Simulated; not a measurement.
A barrier at the coupled-cluster level

Start structure (CH₇FOSi, singlet), relaxed at PBE0-D4/def2-TZVP:

```tsv
atom	x (Å)	y (Å)	z (Å)
Si1	-0.7012	1.4804	-1.0431
F2	-1.4898	0.1248	-1.4107
H3	0.7513	1.2034	-0.9851
H4	-0.9774	2.4201	-2.1597
H5	-1.2254	2.0350	0.2218
H6	-0.9123	-1.0766	0.4575
O7	-0.2900	-0.6048	1.0174
C8	0.9524	-1.2714	0.9735
H9	0.8846	-2.2915	1.3685
H10	1.3657	-1.3123	-0.0415
H11	1.6424	-0.7072	1.6013
```

The step: SiH₃F ([F][SiH3]) + CH₄O ([CH3][OH]) → CH₆OSi ([CH3][O][SiH3]) + HF; bonds formed: Si1–O7, F2–H6; bonds broken: Si1–F2, H6–O7. Basis: def2-TZVPP and def2-QZVPP; cores frozen in the correlated methods. Extrapolation: Hartree–Fock as exp(−7.88 √X), correlation as X^−2.97. Energies below are by CCSD(T) at an estimated basis limit (MP2 extrapolated from triple and quadruple zeta, plus CCSD(T) − MP2 in triple zeta).

(1) What are the electronic barrier and the energy of the step, from the start structure to the end structure? (Judge from chemistry; the value comes from the calculation.)

T1 diagnostic: at most 0.012.

## Answers

(1) By the calculation: Barrier 1.205 eV; step energy 0.182 eV (uphill); reverse barrier, their difference, 1.023 eV. Barrier and step energy count from the start structure, the reverse barrier from the end structure.

The saddle point: One imaginary mode of 594i cm⁻¹.
| pair | start (Å) | saddle (Å) | end (Å) |
| --- | --- | --- | --- |
| Si1–O7 | 2.96 | 1.80 | 1.66 |
| F2–H6 | 2.30 | 1.26 | 0.94 |
| Si1–F2 | 1.61 | 1.98 | 3.85 |
| H6–O7 | 0.96 | 1.10 | 1.64 |

Zero-point energy (harmonic, PBE0-D4): ZPE is 2.193 eV at the start and 2.144 eV at the saddle, so the barrier goes from 1.205 to 1.156 eV.

The step is the kind of ligand exchange by which a precursor binds to a hydroxyl group, or is hydrolysed, in atomic layer deposition of oxides.

Labels in which every atom is bracketed show which atoms are joined, not bond orders.

For scale, one of the runs: CCSD(T)/def2-TZVPP, 233 basis functions (an equivalent command: `dft run in.yaml --threads 4`). Time: 52 s of wall clock on 4 CPU threads; the host was shared. Peak host memory: 4.3 GiB.
